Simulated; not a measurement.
Born–Oppenheimer molecular dynamics of a periodic cell of 26 atoms, Th₂₄NO (surface Th(111), adsorbate NO, incident energy 0.2 eV, 0° from the normal). It starts from an unrelaxed structure (largest force component 2.64 eV/Å).

Method: DFT LDA, scalar-relativistic, plane waves, PAW. Settings: accuracy low, cutoff 420 eV, k mesh 2x2x1, fermi-dirac smearing 0.15 eV, no spin polarisation.

```yaml
ensemble: NVE (velocity Verlet)
time_step: 1 fs
steps_asked: 120
starting_velocities: zero, but for any typed in the input
atoms_held: 1 to 6
seed: 932355
```

Frames 1 fs apart, positions in Å.

Velocities at 70.0 fs (Å/ps):

```
Th 0.00 0.00 0.00
Th 0.00 0.00 0.00
Th 0.00 0.00 0.00
Th 0.00 0.00 0.00
Th 0.00 0.00 0.00
Th 0.00 0.00 0.00
Th -0.02 -0.01 -0.34
Th -0.02 -0.01 -0.33
Th -0.02 -0.01 -0.34
Th -0.02 -0.01 -0.34
Th -0.02 -0.01 -0.34
Th -0.02 -0.01 -0.34
Th 0.02 0.02 0.20
Th 0.03 0.02 0.21
Th 0.03 0.01 0.22
Th 0.01 0.02 0.22
Th 0.02 0.01 0.20
Th 0.02 0.01 0.20
Th -0.02 0.14 -1.60
Th -0.03 0.12 -1.59
Th -0.03 0.13 -1.55
Th -0.04 0.16 -1.39
Th -0.02 0.10 -1.40
Th -0.03 0.13 -1.54
N -0.17 -0.06 -20.19
O 0.13 0.06 -10.45
```

```xyz
26
Lattice="7.1842 0.0000 0.0000 5.3882 9.3326 0.0000 0.0000 0.0000 22.7988" Properties=species:S:1:pos:R:3 time_fs=70.0 energy_less_start_eV=-0.366 T=219
Th 0.000 0.000 1.000
Th 3.592 0.000 1.000
Th 1.796 3.111 1.000
Th 5.388 3.111 1.000
Th 3.592 6.222 1.000
Th 7.184 6.222 1.000
Th 1.795 1.037 3.920
Th 5.387 1.037 3.920
Th 3.591 4.147 3.920
Th 7.184 4.147 3.920
Th 5.387 7.258 3.920
Th 8.980 7.258 3.920
Th 0.001 2.075 6.876
Th 3.593 2.075 6.877
Th 1.797 5.185 6.877
Th 5.389 5.185 6.877
Th 3.593 8.296 6.877
Th 7.185 8.296 6.877
Th -0.001 0.005 9.740
Th 3.591 0.004 9.740
Th 1.795 3.115 9.741
Th 5.387 3.116 9.746
Th 3.591 6.226 9.746
Th 7.183 6.226 9.742
N 4.473 4.641 13.663
O 4.479 4.644 14.825
26
Lattice="7.1842 0.0000 0.0000 5.3882 9.3326 0.0000 0.0000 0.0000 22.7988" Properties=species:S:1:pos:R:3 time_fs=71.0 energy_less_start_eV=-0.362 T=217
Th 0.000 0.000 1.000
Th 3.592 0.000 1.000
Th 1.796 3.111 1.000
Th 5.388 3.111 1.000
Th 3.592 6.222 1.000
Th 7.184 6.222 1.000
Th 1.795 1.037 3.920
Th 5.387 1.037 3.920
Th 3.591 4.147 3.919
Th 7.184 4.147 3.919
Th 5.387 7.258 3.919
Th 8.980 7.258 3.920
Th 0.001 2.075 6.877
Th 3.593 2.075 6.877
Th 1.797 5.185 6.877
Th 5.389 5.185 6.877
Th 3.593 8.296 6.877
Th 7.185 8.296 6.877
Th -0.001 0.005 9.738
Th 3.591 0.004 9.739
Th 1.795 3.115 9.740
Th 5.387 3.116 9.744
Th 3.591 6.226 9.744
Th 7.183 6.227 9.740
N 4.473 4.641 13.643
O 4.479 4.644 14.815
26
Lattice="7.1842 0.0000 0.0000 5.3882 9.3326 0.0000 0.0000 0.0000 22.7988" Properties=species:S:1:pos:R:3 time_fs=72.0 energy_less_start_eV=-0.357 T=215
Th 0.000 0.000 1.000
Th 3.592 0.000 1.000
Th 1.796 3.111 1.000
Th 5.388 3.111 1.000
Th 3.592 6.222 1.000
Th 7.184 6.222 1.000
Th 1.795 1.037 3.919
Th 5.387 1.037 3.919
Th 3.591 4.147 3.919
Th 7.184 4.147 3.919
Th 5.387 7.258 3.919
Th 8.980 7.258 3.919
Th 0.001 2.075 6.877
Th 3.593 2.075 6.877
Th 1.797 5.185 6.877
Th 5.389 5.185 6.877
Th 3.593 8.296 6.877
Th 7.185 8.296 6.877
Th -0.001 0.005 9.737
Th 3.591 0.004 9.737
Th 1.795 3.116 9.738
Th 5.387 3.116 9.743
Th 3.591 6.226 9.743
Th 7.183 6.227 9.739
N 4.473 4.641 13.624
O 4.479 4.644 14.803
26
Lattice="7.1842 0.0000 0.0000 5.3882 9.3326 0.0000 0.0000 0.0000 22.7988" Properties=species:S:1:pos:R:3 time_fs=73.0 energy_less_start_eV=-0.356 T=215
Th 0.000 0.000 1.000
Th 3.592 0.000 1.000
Th 1.796 3.111 1.000
Th 5.388 3.111 1.000
Th 3.592 6.222 1.000
Th 7.184 6.222 1.000
Th 1.795 1.037 3.919
Th 5.387 1.037 3.919
Th 3.591 4.147 3.919
Th 7.184 4.147 3.919
Th 5.387 7.258 3.919
Th 8.979 7.258 3.919
Th 0.001 2.075 6.877
Th 3.593 2.075 6.877
Th 1.797 5.185 6.878
Th 5.389 5.185 6.878
Th 3.593 8.296 6.877
Th 7.185 8.296 6.877
Th -0.001 0.005 9.735
Th 3.591 0.005 9.735
Th 1.795 3.116 9.737
Th 5.387 3.117 9.742
Th 3.591 6.226 9.742
Th 7.183 6.227 9.737
N 4.472 4.641 13.607
O 4.479 4.644 14.790
26
Lattice="7.1842 0.0000 0.0000 5.3882 9.3326 0.0000 0.0000 0.0000 22.7988" Properties=species:S:1:pos:R:3 time_fs=74.0 energy_less_start_eV=-0.362 T=217
Th 0.000 0.000 1.000
Th 3.592 0.000 1.000
Th 1.796 3.111 1.000
Th 5.388 3.111 1.000
Th 3.592 6.222 1.000
Th 7.184 6.222 1.000
Th 1.795 1.037 3.918
Th 5.387 1.037 3.919
Th 3.591 4.147 3.918
Th 7.183 4.147 3.918
Th 5.387 7.258 3.918
Th 8.979 7.258 3.918
Th 0.001 2.075 6.877
Th 3.593 2.075 6.878
Th 1.797 5.185 6.878
Th 5.389 5.185 6.878
Th 3.593 8.296 6.877
Th 7.185 8.296 6.877
Th -0.001 0.005 9.733
Th 3.591 0.005 9.734
Th 1.795 3.116 9.735
Th 5.387 3.117 9.740
Th 3.591 6.226 9.740
Th 7.183 6.227 9.735
N 4.472 4.641 13.591
O 4.479 4.644 14.775
26
Lattice="7.1842 0.0000 0.0000 5.3882 9.3326 0.0000 0.0000 0.0000 22.7988" Properties=species:S:1:pos:R:3 time_fs=75.0 energy_less_start_eV=-0.376 T=223
Th 0.000 0.000 1.000
Th 3.592 0.000 1.000
Th 1.796 3.111 1.000
Th 5.388 3.111 1.000
Th 3.592 6.222 1.000
Th 7.184 6.222 1.000
Th 1.795 1.037 3.918
Th 5.387 1.037 3.918
Th 3.591 4.147 3.918
Th 7.183 4.147 3.918
Th 5.387 7.258 3.918
Th 8.979 7.258 3.918
Th 0.001 2.075 6.877
Th 3.593 2.075 6.878
Th 1.797 5.185 6.878
Th 5.389 5.185 6.878
Th 3.593 8.296 6.878
Th 7.185 8.296 6.878
Th -0.001 0.005 9.732
Th 3.591 0.005 9.732
Th 1.795 3.116 9.733
Th 5.387 3.117 9.739
Th 3.591 6.226 9.739
Th 7.183 6.227 9.734
N 4.472 4.641 13.577
O 4.479 4.644 14.758
26
Lattice="7.1842 0.0000 0.0000 5.3882 9.3326 0.0000 0.0000 0.0000 22.7988" Properties=species:S:1:pos:R:3 time_fs=76.0 energy_less_start_eV=-0.396 T=230
Th 0.000 0.000 1.000
Th 3.592 0.000 1.000
Th 1.796 3.111 1.000
Th 5.388 3.111 1.000
Th 3.592 6.222 1.000
Th 7.184 6.222 1.000
Th 1.795 1.037 3.918
Th 5.387 1.037 3.918
Th 3.591 4.147 3.918
Th 7.183 4.147 3.918
Th 5.387 7.258 3.918
Th 8.979 7.258 3.918
Th 0.001 2.075 6.878
Th 3.593 2.075 6.878
Th 1.797 5.185 6.878
Th 5.389 5.185 6.878
Th 3.593 8.296 6.878
Th 7.185 8.296 6.878
Th -0.001 0.006 9.730
Th 3.591 0.005 9.730
Th 1.795 3.116 9.732
Th 5.386 3.117 9.737
Th 3.591 6.226 9.737
Th 7.183 6.227 9.732
N 4.472 4.641 13.564
O 4.480 4.644 14.740
26
Lattice="7.1842 0.0000 0.0000 5.3882 9.3326 0.0000 0.0000 0.0000 22.7988" Properties=species:S:1:pos:R:3 time_fs=77.0 energy_less_start_eV=-0.418 T=239
Th 0.000 0.000 1.000
Th 3.592 0.000 1.000
Th 1.796 3.111 1.000
Th 5.388 3.111 1.000
Th 3.592 6.222 1.000
Th 7.184 6.222 1.000
Th 1.795 1.037 3.917
Th 5.387 1.037 3.918
Th 3.591 4.147 3.917
Th 7.183 4.147 3.917
Th 5.387 7.258 3.917
Th 8.979 7.258 3.917
Th 0.001 2.075 6.878
Th 3.593 2.075 6.878
Th 1.797 5.185 6.878
Th 5.389 5.185 6.878
Th 3.593 8.296 6.878
Th 7.185 8.296 6.878
Th -0.001 0.006 9.728
Th 3.591 0.005 9.729
Th 1.795 3.116 9.730
Th 5.386 3.117 9.736
Th 3.591 6.226 9.736
Th 7.183 6.228 9.730
N 4.472 4.641 13.553
O 4.480 4.644 14.721
```

Of the whole run (120 fs, mean temperature of the second half 295 K): The conserved energy stayed within 0.046 meV per atom of its start (net change -0.006 meV per atom), so the integration is sound. A run of 0.12 ps of so small a system gives no equilibrium averages. Limits of this set-up: coarse k mesh, slab without dipole correction, odd electron count without spin, low accuracy level.

Run time: 50 min on 4 threads of Arm Neoverse V1, with other jobs on the host, peak memory 6.6 GiB.
